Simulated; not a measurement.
Reactions of C₂H₁₀BNSi, SMILES `CN(C)B[SiH3]`.

Gas-phase electronic energies from the program, PBE0-D4/def2-TZVP geometries. CBS: MP2 limit from def2 TZ/QZ plus the TZ coupled-cluster correction, frozen cores. This one scheme is used for every species. Double bonds are as drawn, so ΔE can hold a change between cis and trans. Functionals use def2-TZVPP. One conformer a species, not always the lowest.

| reaction | MP2/CBS(def2) (eV) | ωB97X-V (eV) | PBE-D4 (eV) |
| --- | --- | --- | --- |
| `CN(C)B[SiH3]` → `CBNC[SiH3]` | -0.75 | -0.68 | -0.61 |
| `CN(C)B[SiH3]` → `CB(N)C[SiH3]` | -1.80 | -1.64 | -1.58 |
| `CN(C)B[SiH3]` → `BN[SiH](C)C` | -2.23 | -2.02 | -1.86 |
| `CN(C)B[SiH3]` + `C=C[SiH2]O` → `BN(C)C` + `C=C[SiH2]O[SiH3]` | -1.35 | -1.26 | -1.01 |
| `CN(C)B[SiH3]` + `CC(F)C=N` → `CN(C)BF` + `CC([SiH3])C=N` | -2.33 | -2.08 | -1.99 |
| `CN(C)B[SiH3]` + CH₃OH → `COB[SiH3]` + `CNC` | 0.21 | 0.11 | 0.19 |
| `CN(C)B[SiH3]` + `BOC(C)F` → `BOC(F)B[SiH3]` + `CN(C)C` | 2.38 | 2.27 | 2.32 |
| `CN(C)B[SiH3]` + `C=C[SiH2][SiH3]` → `C=C([SiH3])[SiH2][SiH3]` + `BN(C)C` | -0.32 | -0.22 | -0.14 |
| `CN(C)B[SiH3]` + `CN[SiH3]` → `CN([SiH3])B[SiH3]` + `CNC` | 0.19 | 0.18 | 0.20 |
| `CN(C)B[SiH3]` + `C/C=N/C` → `C/C=N\[SiH3]` + `CBN(C)C` | -1.12 | -0.99 | -0.88 |

Problem. Give the CCSD(T)/CBS values in the same order. (Estimate.)

Solution. The calculation gave: -0.68, -1.69, -2.09, -1.27, -2.16, 0.17, 2.34, -0.23, 0.19, -1.02 eV.

Largest T1 diagnostic: 0.014, for `BOC(F)B[SiH3]`.

Wall times of runs on species here (6 to 15 atoms): PBE-D4/def2-TZVPP single point (23 runs), 1.4 to 6.5 s each on 2 to 4 threads, plus one NVIDIA H100 GPU for one of the runs; CCSD(T)/def2-TZVPP single point (23 runs), 6.5 s to 19 min each on 2 to 4 threads, plus one NVIDIA H100 GPU for 2 of the runs. They ran on various AMD EPYC, Arm Neoverse and Intel Xeon processors (where recorded). Some hosts and some GPUs were shared, and the program was a development build.
